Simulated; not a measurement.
Reactions of CH$_{3}$AlBrFO, SMILES `C[O][Al]([F])[Br]`.

Calculated with an electronic-structure code (gas phase, PBE0-D4/def2-TZVP geometries, no zero-point term in ΔE). CCSD(T)/CBS adds triple-zeta CCSD(T) − MP2 to the extrapolated MP2 energy (def2 sets, frozen cores). This one scheme is used for every species. Functionals use def2-TZVPP. Triplets are unrestricted, without spin–orbit coupling. Elements past krypton have def2 core potentials. For Br, Sn outer-core shells are correlated without core-valence functions, which leaves a few kJ/mol of doubt a bond. Scalar relativity is left out up to krypton. One conformer a species, not always the lowest.

```
                                                                     reaction  r2SCAN-D4 (kJ/mol)  CCSD(T)/CBS(def2) (kJ/mol)
                `C[O][Al]([F])[Br]` → `[CH2]` (triplet) + `[OH][Al]([F])[Br]`                 355                         375
                      `C[O][Al]([F])[Br]` + HBr → `[F][Al]([Br])[Br]` + CH₃OH                 -22                         -24
                       `C[O][Al]([F])[Br]` + H₂O → `C[O][Al]([OH])[Br]` + H–F                  45                          45
       `C[O][Al]([F])[Br]` + `CC(O)(F)F` → `[OH][Al]([F])[Br]` + `COC(C)(F)F`                   0                          -2
`C[O][Al]([F])[Br]` + `C[O][Sn][NH2]` → `[NH2][Al]([F])[Br]` + `C[O][Sn][O]C`                  12                          12
```

Largest T1 diagnostic: 0.017, for `C[O][Sn][O]C`.

Wall times of runs on species here (2 to 12 atoms): PBE0-D4/def2-TZVPP single point (14 runs), 0.15 to 3.9 s each; PBE0-D4/def2-TZVP vibrational analysis (13 runs), 0.8 s to 2.9 min each. They ran on 2 to 4 threads of various AMD EPYC, Arm Neoverse and Intel Xeon processors (where recorded). Some hosts were shared with other jobs. The program was a development build.
